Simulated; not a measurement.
Consider the ligand exchange at a B–C bond: `FCCBS` + `N[SiH3]` → `[SiH3]NBS` + `CCF`.

Isolated molecules relaxed with PBE0-D4/def2-TZVP; ΔE leaves out vibrations. CCSD(T)/CBS is the MP2 limit (def2-TZVPP, def2-QZVPP) plus CCSD(T) − MP2 in def2-TZVPP, frozen cores. This one scheme is used for every species. One conformer a species, not always the lowest.

```csv
species,HF/def2-TZVPP energy (Eh)
`FCCBS`,-601.00342
`N[SiH3]`,-346.35049
`[SiH3]NBS`,-769.24163
`CCF`,-178.15804
```

Work out ΔE.

ΔE = (-769.24163) + (-178.15804) − (-601.00342) − (-346.35049) = -0.04576 Eh = -120.1 kJ/mol. CCSD(T)/CBS gives -113.2 kJ/mol.

Largest T1 diagnostic among the species: 0.013.

In def2-TZVPP, CCSD(T) changes the Hartree–Fock value by +6.2 kJ/mol (the triples alone add +0.3 kJ/mol) and MP2 changes it by +4.6 kJ/mol.

Wall-clock times of runs on species here: CCSD(T)/def2-TZVPP single point (4 runs), 3.6 s to 2.6 min each. They ran on 2 to 4 threads of Arm Neoverse V1 or Arm Neoverse V2 (where recorded). Some shared hosts; development build.
